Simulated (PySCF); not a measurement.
**A fit for the 29Si shielding**

GIAO PBE0/pcSseg-1 on GFN2-xTB geometries (PySCF 2.14, gas phase, non-relativistic):

```csv
SMILES,Hirshfeld charge (e) of Si,σ(Si) (ppm)
CO[SiH]1CCC1,0.422,346.8
ClCCO[SiH]1CCC1,0.386,351.9
CS(=O)(=O)CO[SiH]1CCC1,0.371,367.9
O=S(=O)(O)CO[SiH]1CCC1,0.361,376.3
N#CCO[SiH]1CCC1,0.427,342.2
```

**Question.** Fit σ(Si) as a line in the Hirshfeld charge of Si. How well does it hold?

**Answer.** σ = 536.5 − 456.1 x, with x in e; correlation -0.94, rms deviation 4.5 ppm, largest 8.5 ppm at `ClCCO[SiH]1CCC1`. A charge says how many electrons sit at the atom, not how easily they circulate, so such a line holds only within like compounds.

**Question.** A further member, `FC(F)OCO[SiH]1CCC1`, has x = 0.421. What does the line predict, and what does the calculation give?

**Answer.** The line gives 344.5 ppm; the calculation 348.6 ppm, a difference of 4.1 ppm, within the usual scatter of the fit.

Cost: 6 timed runs behind this (PBE0/pcSseg-1 NMR shielding; inputs of 16 to 22 atoms) needed 31 to 82 s of wall time each (median 65 s), on one thread of Arm Neoverse N1 or Intel Xeon Platinum 8259CL. The hosts were shared with other jobs.
